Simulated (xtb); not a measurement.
xtb input (GFN1-xTB):

```bash
xtb mol.xyz --gfn 1 --sp --chrg 1 --uhf 0
```
mol.xyz:
```
6

Al     0.00014859    -0.10214327     0.06835206
C     -0.00216366     1.48733853    -0.99529469
H     -0.73084970     2.18583221    -0.57908772
H     -0.27443525     1.22291216    -2.01903874
H      0.99752483     1.92570497    -0.97157135
F      0.00209004    -1.43673534     0.96143213
```

End of the output:

```
         :::::::::::::::::::::::::::::::::::::::::::::::::::::
         ::                     SUMMARY                     ::
         :::::::::::::::::::::::::::::::::::::::::::::::::::::
         :: total energy              -9.710871488649 Eh    ::
         :: gradient norm              0.013096131305 Eh/a0 ::
         :: HOMO-LUMO gap              4.552446237352 eV    ::
         ::.................................................::
         :: SCC energy                -9.781469906624 Eh    ::
         :: -> electrostatic           0.141915928738 Eh    ::
         :: repulsion energy           0.071714390638 Eh    ::
         :: dispersion energy         -0.001115972663 Eh    ::
         :: halogen bond corr.         0.000000000000 Eh    ::
         :: add. restraining           0.000000000000 Eh    ::
         :: total charge               1.000000000000 e     ::
         :::::::::::::::::::::::::::::::::::::::::::::::::::::

           -------------------------------------------------
          |                Property Printout                |
           -------------------------------------------------

    * Orbital Energies and Occupations

         #    Occupation            Energy/Eh            Energy/eV
      -------------------------------------------------------------
         1        2.0000           -1.0575308             -28.7769
         2        2.0000           -0.8855563             -24.0972
         3        2.0000           -0.7860568             -21.3897
         4        2.0000           -0.7813755             -21.2623
         5        2.0000           -0.7813755             -21.2623
         6        2.0000           -0.7569291             -20.5971
         7        2.0000           -0.7569291             -20.5971
         8        2.0000           -0.7315323             -19.9060 (HOMO)
         9                         -0.5642330             -15.3536 (LUMO)
        10                         -0.3777676             -10.2796
        11                         -0.3777676             -10.2796
        12                         -0.3694115             -10.0522
        13                         -0.3527968              -9.6001
        14                         -0.3527968              -9.6001
        15                         -0.3131100              -8.5202
        16                         -0.3131100              -8.5202
        17                         -0.1617785              -4.4022
Note: The following floating-point exceptions are signalling: IEEE_DENORMAL
normal termination of xtb
        18                         -0.1617785              -4.4022
        19                         -0.0627823              -1.7084
       ...                                ...                  ...
        23                          0.5833707              15.8743
      -------------------------------------------------------------
                  HL-Gap            0.1672993 Eh            4.5524 eV
             Fermi-level           -0.6478826 Eh          -17.6298 eV

  Mulliken/CM5 charges         n(s)   n(p)   n(d)
     1Al    0.80832  0.73345   1.235  0.670  0.287
     2C    -0.02942 -0.13810   1.069  2.961  0.000
     3H     0.14140  0.19688   0.859  0.000  0.000
     4H     0.14140  0.19688   0.859  0.000  0.000
     5H     0.14140  0.19688   0.859  0.000  0.000
     6F    -0.20311 -0.18599   1.761  5.442  0.000

Wiberg/Mayer (AO) data.
largest (>0.10) Wiberg bond orders for each atom

 ---------------------------------------------------------------------------
     #   Z sym  total        # sym  WBO       # sym  WBO       # sym  WBO
 ---------------------------------------------------------------------------
     1  13 Al   2.569 --     6 F    1.247     2 C    1.122
     2   6 C    3.967 --     1 Al   1.122     4 H    0.906     3 H    0.906
                             5 H    0.906     6 F    0.128
     3   1 H    0.975 --     2 C    0.906
     4   1 H    0.975 --     2 C    0.906
     5   1 H    0.975 --     2 C    0.906
     6   9 F    1.384 --     1 Al   1.247     2 C    0.128
 ---------------------------------------------------------------------------

Topologies differ in total number of bonds
Writing topology from bond orders to xtbtopo.mol

 dipole moment from electron density (au)
     X       Y       Z
  -0.0024   1.6293  -1.0903  total (Debye):    4.983

           -------------------------------------------------
          | TOTAL ENERGY               -9.710871488649 Eh   |
          | GRADIENT NORM               0.013096131305 Eh/α |
          | HOMO-LUMO GAP               4.552446237352 eV   |
           -------------------------------------------------

------------------------------------------------------------------------
------------------------------------------------------------------------
 total:
 SCF:
```
